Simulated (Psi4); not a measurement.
C$_{6}$H$_{18}$Al$_{2}$, singlet, geometry from GFN2-xTB (such geometries of metal compounds can be far from the true shape); Psi4 with SVWN/6-31G.

Psi4 was given this input:
```
memory 2 GB

molecule mol {
0 1
  Al    1.305993   -0.080170    0.015320
  Al   -1.307367    0.080236    0.005880
  C     0.000573    1.711202   -0.425577
  H     0.867449    2.199767    0.046932
  H    -0.828794    2.413490   -0.242637
  H     0.180479    1.765509   -1.508938
  C     1.896498    0.013919    1.911683
  H     1.998105   -0.964736    2.391139
  H     1.230449    0.599483    2.553251
  H     2.883117    0.485299    1.985516
  C     2.640669   -0.016712   -1.461206
  H     3.371242   -0.828167   -1.367302
  H     3.230629    0.907145   -1.455692
  H     2.221056   -0.104622   -2.469435
  C     0.001232   -1.707267   -0.440131
  H    -0.868050   -2.199640    0.023979
  H     0.829576   -2.411228   -0.259114
  H    -0.173272   -1.752344   -1.524797
  C    -1.905858   -0.031708    1.898518
  H    -2.876458   -0.535768    1.968897
  H    -2.042303    0.943608    2.376177
  H    -1.223176   -0.593806    2.543604
  C    -2.631906    0.030508   -1.480118
  H    -3.220919   -0.893907   -1.488528
  H    -2.204604    0.129089   -2.484149
  H    -3.363919    0.840330   -1.383510
}

set basis 6-31g
set reference rks

energy('svwn')
print_variables()
```

Output, abridged:

```
   => Loading Basis Set <=

    Name: 6-31G
    Role: ORBITAL
    Keyword: BASIS

         ---------------------------------------------------------
                                   SCF
               by Justin Turney, Rob Parrish, Andy Simmonett
                          and Daniel G. A. Smith
                              RKS Reference
         ---------------------------------------------------------

  ==> Geometry <==

    Molecular point group: c1
    Full point group: C1

    Geometry (in Angstrom), charge = 0, multiplicity = 1:

       Center              X                  Y                   Z               Mass
    ------------   -----------------  -----------------  -----------------  -----------------
         AL           1.306075486536    -0.080174044891     0.013147093871    26.981538530000
         AL          -1.307284513464     0.080231955109     0.003707093871    26.981538530000
         C            0.000655486536     1.711197955109    -0.427749906129    12.000000000000
         H            0.867531486536     2.199762955109     0.044759093871     1.007825032230
         H           -0.828711513464     2.413485955109    -0.244809906129     1.007825032230
         H            0.180561486536     1.765504955109    -1.511110906129     1.007825032230
         C            1.896580486536     0.013914955109     1.909510093871    12.000000000000
         H            1.998187486536    -0.964740044891     2.388966093871     1.007825032230
         H            1.230531486536     0.599478955109     2.551078093871     1.007825032230
         H            2.883199486536     0.485294955109     1.983343093871     1.007825032230
         C            2.640751486536    -0.016716044891    -1.463378906129    12.000000000000
         H            3.371324486536    -0.828171044891    -1.369474906129     1.007825032230
         H            3.230711486536     0.907140955109    -1.457864906129     1.007825032230
         H            2.221138486536    -0.104626044891    -2.471607906129     1.007825032230
         C            0.001314486536    -1.707271044891    -0.442303906129    12.000000000000
         H           -0.867967513464    -2.199644044891     0.021806093871     1.007825032230
         H            0.829658486536    -2.411232044891    -0.261286906129     1.007825032230
         H           -0.173189513464    -1.752348044891    -1.526969906129     1.007825032230
[...]
   @DF-RKS iter   5:  -721.39025613527599   -1.62426e-03   6.71117e-05 DIIS
   @DF-RKS iter   6:  -721.39028832137706   -3.21861e-05   1.39388e-05 DIIS
   @DF-RKS iter   7:  -721.39029059432664   -2.27295e-06   3.80644e-06 DIIS
   @DF-RKS iter   8:  -721.39029067975252   -8.54259e-08   2.18256e-06 DIIS
   @DF-RKS iter   9:  -721.39029071514346   -3.53909e-08   2.38888e-07 DIIS
  Energy and wave function converged.

  ==> Post-Iterations <==

   Electrons on quadrature grid:
      Ntotal   =   80.0002125267 ; deviation = 2.125e-04

    Orbital Energies [Eh]
    ---------------------

    Doubly Occupied:

[...]
      40A     -0.240074

    Virtual:

[...]
     116A      1.341137

    Final Occupation by Irrep:
              A
    DOCC [    40 ]
    NA   [    40 ]
    NB   [    40 ]

  @DF-RKS Final Energy:  -721.39029071514346

   => Energetics <=

    Nuclear Repulsion Energy =            535.6567890013430997
    One-Electron Energy =               -2060.1876729800123940
    Two-Electron Energy =                 876.7895782217390206
    DFT Exchange-Correlation Energy =     -73.6489849582130915
    Empirical Dispersion Energy =           0.0000000000000000
    VV10 Nonlocal Energy =                  0.0000000000000000
    Total Energy =                       -721.3902907151434647

Computation Completed

Properties will be evaluated at   0.000000,   0.000000,   0.000000 [a0]

Properties computed using the SCF density matrix

 Multipole Moments:

 ------------------------------------------------------------------------------------
     Multipole            Electronic (a.u.)      Nuclear  (a.u.)        Total (a.u.)
 ------------------------------------------------------------------------------------

 L = 1.  Multiply by 2.5417464519 to convert [e a0] to [Debye]
 Dipole X            :         -0.0126920            0.0124569           -0.0002351
 Dipole Y            :          0.0014641           -0.0005888            0.0008752
 Dipole Z            :          0.1238246           -0.3284826           -0.2046580
 Magnitude           :                                                    0.2046600

 ------------------------------------------------------------------------------------

  Variable Map:
  ----------------------------------------------------------------------------
[...]
  Array Variable Map:
  ----------------------------------------------------------------------------
[...]
[...]
```
